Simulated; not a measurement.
Gas-phase electronic energies from the program, PBE0-D4/def2-TZVP geometries. CCSD(T)/CBS adds triple-zeta CCSD(T) − MP2 to the extrapolated MP2 energy (def2 sets, frozen cores). This one scheme is used for every species. Functionals use def2-TZVPP. B3LYP here is the variant with VWN-RPA as its local correlation; programs differ in this. For Ge outer-core shells are correlated without core-valence functions, which leaves a few kJ/mol of doubt a bond. Scalar relativity is left out up to krypton. One conformer a species, not always the lowest.

`[CH3][GeH2][SiH2]N` + NH₃ → `N[SiH2][GeH2][NH2]` + CH₄  (ligand exchange at a Ge–C bond)

| level | ΔE (kcal/mol) | difference from CCSD(T)/CBS |
| --- | --- | --- |
| PBE-D4 | -3.2 | -0.2 |
| r2SCAN-D4 | -3.8 | -0.8 |
| PBE0-D4 | -3.1 | -0.1 |
| B3LYP-D4 | -4.2 | -1.2 |
| ωB97X-V | -3.9 | -0.9 |
| ωB97M-V | -3.6 | -0.6 |
| B2PLYP | -4.2 | -1.2 |
| PBE | -3.3 | -0.3 |
| r2SCAN | -3.9 | -0.9 |
| PBE0 | -3.1 | -0.1 |
| B3LYP | -4.3 | -1.3 |
| HF/def2-TZVPP | -5.4 | -2.4 |
| MP2/def2-TZVPP | -3.5 | -0.5 |
| SCS-MP2/def2-TZVPP | -4.2 | -1.2 |
| CCSD/def2-TZVPP | -3.5 | -0.5 |
| CCSD(T)/def2-TZVPP | -3.5 | -0.5 |
| HF/def2-QZVPP | -5.4 | -2.4 |
| MP2/def2-QZVPP | -3.2 | -0.2 |
| SCS-MP2/def2-QZVPP | -3.9 | -0.9 |
| HF/CBS(def2) | -5.4 | -2.4 |
| MP2/CBS(def2) | -3.0 | 0.0 |
| CCSD/CBS(def2) | -3.1 | -0.1 |
| CCSD(T)/CBS | -3.0 | 0 |

Largest T1 diagnostic among the species: 0.011.

In def2-TZVPP, CCSD(T) changes the Hartree–Fock value by +1.9 kcal/mol (the triples alone add +0.0 kcal/mol) and MP2 changes it by +1.9 kcal/mol.

CCSD(T)/CBS has its own doubt, a few kJ/mol and more with outer-core shells, so smaller differences from it don't rank the levels.

Wall times of runs on species here (4 to 13 atoms): B97M-V/def2-TZVPP single point (3 runs), 1 to 9 s each on 2 to 4 threads; r2SCAN-D4/def2-TZVPP single point (4 runs), 0.6 to 4.7 s each on 2 to 4 threads; CCSD(T)/def2-QZVPP single point (2 runs), 4.8 to 10 s each on 2 threads; CCSD(T)/def2-TZVPP single point (4 runs), 0.55 s to 3.2 min each on 2 to 4 threads. They ran on various AMD EPYC, Arm Neoverse and Intel Xeon processors (where recorded). Some hosts were shared, so the times are rough. The program was a development build.
